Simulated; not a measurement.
(Me2Ga-mu-NH2)3 (C6H24Ga3N3). The state is a triplet with charge 0. Geometry PBE-D4/def2-SVP, that of the neutral singlet; atoms count from 1.

```xyz
36

Ga    0.735    1.090   -1.504
C     2.369    2.185   -1.184
C    -0.191    1.040   -3.267
N    -0.611    1.569   -0.057
Ga   -0.343    0.861    1.829
C     1.583    0.964    2.329
C    -1.804    1.621    2.956
N    -0.765   -1.108    1.532
Ga   -0.422   -1.990   -0.271
C     0.332   -3.803    0.088
C    -2.051   -1.683   -1.375
N     1.103   -0.834   -0.956
H     3.177    1.903   -1.891
H     2.162    3.264   -1.346
H     2.762    2.069   -0.154
H     0.487    0.667   -4.063
H    -0.513    2.058   -3.572
H    -1.088    0.389   -3.257
H    -1.557    1.314   -0.376
H    -0.638    2.598    0.010
H     1.732    0.621    3.374
H     1.959    2.006    2.269
H     2.233    0.344    1.678
H    -1.792    1.186    3.977
H    -2.808    1.429    2.522
H    -1.697    2.720    3.070
H    -1.758   -1.263    1.761
H    -0.253   -1.640    2.252
H     0.647   -4.304   -0.850
H    -0.419   -4.462    0.572
H     1.218   -3.760    0.755
H    -2.416   -0.636   -1.324
H    -1.861   -1.911   -2.444
H    -2.878   -2.342   -1.041
H     1.499   -1.317   -1.777
H     1.867   -0.848   -0.263
```

Single mean-field runs in def2-TZVP are fitted with def2-universal-jkfit. At PBE0-D4/def2-TZVP a singlet of charge 0 lies 6.09 eV below the triplet at the same geometry.

(1) Estimate the Mulliken populations of the heavy atoms from the PBE0/def2-TZVP orbitals of the program.

(2) Where does the spin sit?

(3) And the Mayer bond orders between heavy atoms (over 0.3)?

Answers

(1) 
| atom | charge (e) | spin (α − β) |
| --- | --- | --- |
| Ga1 | 0.35 | 0.05 |
| C2 | -0.46 | 0.01 |
| C3 | -0.44 | 0.10 |
| N4 | -0.38 | -0.03 |
| Ga5 | 0.06 | 0.35 |
| C6 | -0.41 | 0.01 |
| C7 | 0.06 | -0.08 |
| N8 | -0.43 | -0.05 |
| Ga9 | 0.27 | 0.10 |
| C10 | -0.40 | 0.00 |
| C11 | -0.45 | -0.06 |
| N12 | -0.53 | -0.01 |
Mulliken values depend strongly on the basis.

(2) Summed by element: Ga 0.50, C -0.02, N -0.09, H 1.61, of 2 unpaired in all. Largest on single atoms: Ga5 0.35, H20 0.19, H19 0.16.

(3) Ga1–C2 0.91 (1.99 Å); Ga1–C3 0.84 (1.99 Å); Ga1–N4 0.64 (2.03 Å); Ga1–N12 0.67 (2.03 Å); N4–Ga5 0.63 (2.03 Å); Ga5–C6 0.88 (1.99 Å); Ga5–N8 0.63 (2.04 Å); N8–Ga9 0.60 (2.04 Å); Ga9–C10 0.83 (2.00 Å); Ga9–C11 0.95 (1.99 Å); Ga9–N12 0.66 (2.03 Å).
